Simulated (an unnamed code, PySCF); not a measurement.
Al2(mu-Br)2(H)4 (Al2Br2H4), SMILES [AlH2][Br].[AlH2][Br] (of the two monomers; the molecule is their bridged dimer), neutral, multiplicity 1. Atoms are numbered in the order given.

```xyz
8

Al     1.7086     0.0000     0.0128
Al    -1.7086     0.0000     0.0128
Br     0.0000     1.7878    -0.0059
H      2.4175     0.0000    -1.3962
H      2.3856     0.0000     1.4374
Br     0.0000    -1.7878    -0.0059
H     -2.4175     0.0000    -1.3962
H     -2.3856     0.0000     1.4374
```

Coordinates come from a PBE0-D3(BJ)/def2-SVP optimisation. The isomer is the one that the SMILES or the coordinates give; other isomers of the formula were not compared.

Vertical ionisation energy (IE) and electron affinity (EA) in eV. Rows of orbital energies are one-electron estimates. Where ΔSCF, EOM or ADC give a negative EA the extra electron is unbound and the value depends on the basis.

```csv
level,IE,EA
"−ε(HOMO), −ε(LUMO), ωB97X/def2-TZVP (PySCF)",10.61,-0.88
"−ε(HOMO), −ε(LUMO), PBE/def2-TZVP (PySCF)",6.99,1.79
"ΔSCF, CAM-B3LYP/def2-TZVPD (unnamed code), final states of multiplicity 2 and 2",10.40,-0.30
"ΔSCF, PBE/def2-TZVPD (unnamed code), final states of multiplicity 2 and 2",9.42,0.09
```

### Question
What vertical singlet–triplet gap does ΔSCF give with CAM-B3LYP/def2-TZVPD (unnamed code) and with PBE/def2-TZVPD (unnamed code)? (An estimate is asked for; the answer gives what the named calculation found.)

### Answer
6.36 and 4.99 eV (triplet above singlet where positive).
